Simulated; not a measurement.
All-electron atom: the carbon ion C3+ in 1s1 2s2 (not the ground configuration). Method: Dirac Kohn-Sham, PBEsol, spin-unpolarised, spherical densities, finite nucleus; Fermi nuclear charge, rms radius 2.4702 fm; computed with a radial shooting solver on a logarithmic mesh with Libxc functionals.

Unscreened Slater integrals over Kohn-Sham orbitals (hartree). Large and small components are both included. Empty in this configuration: 2p1/2.

integral,value
"F0(2s1/2,2s1/2)",0.77253
"F0(2s1/2,1s1/2)",1.0802
"G0(2s1/2,1s1/2)",0.096959
"F0(2s1/2,2p1/2)",0.81079
"G1(2s1/2,2p1/2)",0.47687
"F0(1s1/2,1s1/2)",3.6677
"F0(1s1/2,2p1/2)",1.1895
"G1(1s1/2,2p1/2)",0.18745
"F0(2p1/2,2p1/2)",0.86906

Time and hardware: the calculation behind this needed 0.05 s on one thread of Arm Neoverse N1. The host was shared, so the time is rough.
